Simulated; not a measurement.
A further run on nido-2,3-C2B4H8 (C2H8B4).

```yaml
crystal:
  periodic: [false, false, false]
  atoms:
    - {symbol: C, position_ang: [-0.864624, -1.131514, -0.112023]}
    - {symbol: B, position_ang: [-1.131058, 0.035980, 0.835737]}
    - {symbol: B, position_ang: [0.907480, 0.401722, -0.997056]}
    - {symbol: B, position_ang: [0.097830, 1.248095, 0.357904]}
    - {symbol: B, position_ang: [0.575271, -0.411159, 0.557803]}
    - {symbol: C, position_ang: [0.186084, -0.943012, -1.056689]}
    - {symbol: H, position_ang: [-1.205989, -2.149119, 0.106306]}
    - {symbol: H, position_ang: [-1.775616, 0.050753, 1.846107]}
    - {symbol: H, position_ang: [1.947557, 0.718723, -1.501295]}
    - {symbol: H, position_ang: [0.432695, 2.245233, 0.929276]}
    - {symbol: H, position_ang: [1.349271, -0.915901, 1.317933]}
    - {symbol: H, position_ang: [0.627353, -1.820218, -1.541993]}
    - {symbol: H, position_ang: [-1.245166, 1.214644, 0.233213]}
    - {symbol: H, position_ang: [0.098912, 1.455773, -0.975203]}
basis:
  gaussian: {orbitals: STO-3G, point_charges: [{charge: 2.00, position_ang: [5.001, 0.303, -0.267]}]}
magnetization: {spin_polarized: true, initial_magnetization: 2}
hamiltonian: {xc: {name: BLYP}, dispersion: d3bjatm}
scf: {lower_state_search: off}
```

```sh
$ dft run in.yaml --threads 4 --pin off --events-out ev --progress --plain --max-ram 4787MiB
```

It prints (some lines left out):

```
Functional definition: BLYP
525 factors; integrals over basis functions are off by at most 9.2e-5 eV
mean field evaluation 1: about -4838.3054 eV, gradient 1.6e1 eV
mean field evaluation 2: about -4825.6825 eV, gradient 4.4e1 eV
mean field evaluation 4: about -4838.7869 eV, gradient 1.4e1 eV
mean field evaluation 8: about -4840.4781 eV, gradient 6.6e-1 eV
mean field evaluation 16: about -4840.2855 eV, gradient 2.0e-3 eV
mean field -4840.28546775 eV, -177.8772100766 hartree, gradient 5.9e-6 eV, S^2 2.003741; 0 other end points of the search recorded, 0 dependent functions left out
reference -4840.28573053 eV, -177.8772197333 hartree; 21, 19 occupied and 17, 19 virtual orbitals, 525 factors
Total energy: -4841.01082193 eV, -177.9038663508 hartree
Checks for a lower state left out: stability, starts, cluster_reference, orbital_swaps, neighbouring_geometries, increment
```

Hardware: 4 threads of Arm Neoverse V1 on a shared host. Wall time 0.65 s.
